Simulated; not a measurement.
Input (CCSD(T)/aug-cc-pV(D+d)Z):
A basis named .json is the Basis Set Exchange file of that set.

Input:
```yaml
crystal:
  periodic: [false, false, false]
  atoms:
    - {symbol: Si, position_ang: [-0.01646950, 0.01731768, 0.93641135]}
    - {symbol: Cl, position_ang: [1.06105131, 1.22723111, -0.38986665]}
    - {symbol: Cl, position_ang: [-1.04748819, -1.24149273, -0.38129564]}
basis:
  gaussian:
    orbitals: aug-cc-pV_D+d_Z.json
total_charge: -1
magnetization: {spin_polarized: true, initial_magnetization: 1}
correlation: {method: ccsd_t, electrons: outside_noble_gas}
```

Output:

```
Functional definition: HF
integrals: 0.19 GiB planned
948 factors; integrals over basis functions are off by at most 4.0e-4 eV
mean field: 0.47 GiB planned
mean field evaluation 1: about -32871.3282 eV, gradient 1.1e1 eV
mean field evaluation 2: about -32871.3324 eV, gradient 1.1e1 eV
mean field evaluation 4: about -32872.5105 eV, gradient 1.7e0 eV
mean field evaluation 8: about -32872.6598 eV, gradient 2.1e-1 eV
mean field evaluation 16: about -32872.5089 eV, gradient 1.7e0 eV
mean field evaluation 32: about -32867.6124 eV, gradient 8.5e0 eV
mean field evaluation 64: about -32870.5318 eV, gradient 4.9e-2 eV
mean field evaluation 96: about -32868.9774 eV, gradient 1.4e1 eV
mean field -32872.66190454 eV, -1208.0480431012 hartree, gradient 4.6e-6 eV, S^2 0.787840; 3 other end points of the search recorded, 0 dependent functions left out
determinant -32872.66190454 eV, -1208.0480431012 hartree, with singles and doubles -32884.11384825 eV, -1208.4688942703 hartree
determinant -32870.59760196 eV, -1207.9721813809 hartree, with singles and doubles -32882.22256936 eV, -1208.3993910531 hartree
determinant -32870.53363762 eV, -1207.9698307346 hartree, with singles and doubles -32882.10744722 eV, -1208.3951603925 hartree
15 core orbitals not correlated
reference -32872.66190454 eV, -1208.0480431012 hartree; 10, 9 occupied and 71, 72 virtual orbitals, 948 factors
second order -10.48258285 eV of doubles, -0.00000000 eV of singles
coupled cluster: 0.51 GiB planned
cycle   1  -11.44477020 eV  change   -1.5e-1 eV  update   2.7e-2
cycle   2  -11.46430922 eV  change   -2.0e-2 eV  update   8.2e-3
cycle   3  -11.46853570 eV  change   -4.2e-3 eV  update   5.1e-3
cycle   4  -11.46932608 eV  change   -7.9e-4 eV  update   2.1e-3
cycle   5  -11.46932524 eV  change    8.4e-7 eV  update   9.7e-4
cycle   6  -11.46942145 eV  change   -9.6e-5 eV  update   3.5e-4
cycle   7  -11.46943526 eV  change   -1.4e-5 eV  update   1.2e-4
cycle   8  -11.46941784 eV  change    1.7e-5 eV  update   4.8e-5
cycle   9  -11.46940805 eV  change    9.8e-6 eV  update   1.8e-5
perturbative correction -0.39024848 eV, -0.0143413670 hartree
Total energy: -32884.52156107 eV, -1208.4838774399 hartree
```

This state (charge -1, doublet) is run at the relaxed geometry of the species with charge 0 and multiplicity 1.
